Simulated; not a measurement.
PBE against FCI for [BO]+. Each level is taken at its own relaxed geometries (where no basis is named, 6-31G; correlated levels with the program's default frozen cores; DFT functionals carry a dispersion term only where D3 is named).

The structure compared is the lowest at FCI among those that both levels reach and that pass the checks made (modes over 15 cm⁻¹, clear bonding, no singlet with degenerate open orbitals and, where defined, T1 under 0.022 for singlets or 0.03 for open shells and <S²> within 0.1 of the pure value). Its geometry at FCI:

```xyz
2

B      0.0261    -0.0352    -0.6263
O     -0.0261     0.0352     0.6263
```
Charge +1, spin multiplicity 1.

| quantity | PBE | PBE0 | FCI | PBE − FCI |
|---|---|---|---|---|
| triplet above singlet (kcal/mol) | 15.2 | 3.5 | 9.7 | +5.4 |
| mean O–B bond of the singlet (Å) | 1.234 | 1.213 | 1.256 | -0.022 |
| highest mode of the singlet (cm⁻¹) | 1633 | 1857 | 1608 | +25 |

Energy differences are electronic, without zero-point terms. Open shells are unrestricted. Singlets are restricted at FCI. Singlets are unrestricted at PBE, PBE0. FCI started from a stationary point reached with frozen-core CCSD(T)/6-31G. The multiplicity alone is fixed; the levels may sit in different spatial states. 

Full CI is exact within this basis and frozen core, and small bases are far from the limit. Differences are taken before rounding.
Like structures have the same bonds, angles within 12° and torsions within 30°; open shells and d-metal species must also agree within 0.045 Å and 12 % in the top mode, and such a diatomic may not be both longer by over 0.015 Å and stiffer by over 3 % at one level, to screen out the grossest mismatches of electronic state.
FCI: Full CI is exact only within this basis and frozen core, and gives the lowest state of the symmetry of its starting determinant.
Bonds are judged by distance (1.2 times the sum of covalent radii, 1.32 for bridging hydrogen, 1.5 where pieces are held stiffly; atoms across a flat four-ring of two O, N, S or halogen bridges, and doubly bridged s-block atoms, are not joined).
